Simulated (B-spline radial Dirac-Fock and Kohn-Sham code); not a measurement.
## Photoabsorption cross section of Cf⁴⁺ by shell

System: californium as Cf⁴⁺, configuration [Rn] 5f8.

These are calculated numbers from a radial finite-basis atomic code; the model is independent-particle photoionisation in a Dirac-Hartree-Slater potential with a Latter tail, all multipoles, thresholds from Dirac-Fock ΔSCF.

Computed thresholds (eV): K 134990.3, L1 26075.3, L2 25163.4, L3 19961.4, M1 6824.8, M2 6410.7, M3 5182.5, M4 4542.3, M5 4305.6, N1 1877.2, N2 1686.2, N3 1353.0, N4 1052.1, N5 992.3, N6 594.3, N7 578.4, O1 477.3, O2 397.8, O3 314.3, O4 195.1, O5 182.5, O6 55.39, O7 53.57, P1 109.8, P2 82.91, P3 67.32.

```csv
photon energy (eV),total (b),K (%),L (%),M (%),N (%),O (%),P (%)
61.5,1.535e+07,–,–,–,–,100.0,–
111,1.048e+07,–,–,–,–,92.6,7.4
150,2.945e+06,–,–,–,–,87.2,12.8
647,3.389e+06,–,–,–,79.7,19.2,1.1
709,4.356e+06,–,–,–,85.5,13.7,0.8
711,4.355e+06,–,–,–,85.6,13.7,0.7
1620,1.449e+06,–,–,–,86.6,12.7,0.7
1660,1.379e+06,–,–,–,86.5,12.8,0.7
2140,834500,–,–,–,85.9,13.3,0.8
3320,315200,–,–,–,84.1,14.9,1.0
3950,211100,–,–,–,83.4,15.4,1.2
4000,204900,–,–,–,83.4,15.5,1.2
5670,325900,–,–,72.6,22.5,4.6,0.4
6830,225400,–,–,74.7,20.6,4.3,0.4
7330,189600,–,–,74.6,20.6,4.4,0.4
15500,28750,–,–,74.3,20.3,4.8,0.6
20000,34330,–,56.5,32.3,8.8,2.1,0.3
26200,27650,–,73.2,19.8,5.4,1.3,0.2
28300,22820,–,73.5,19.6,5.4,1.3,0.2
62500,2949,–,74.7,18.7,5.1,1.3,0.2
```

Run: 11 s of CPU time on 1 thread of Neoverse-N1 (shared host), peak memory 0.53 GiB.
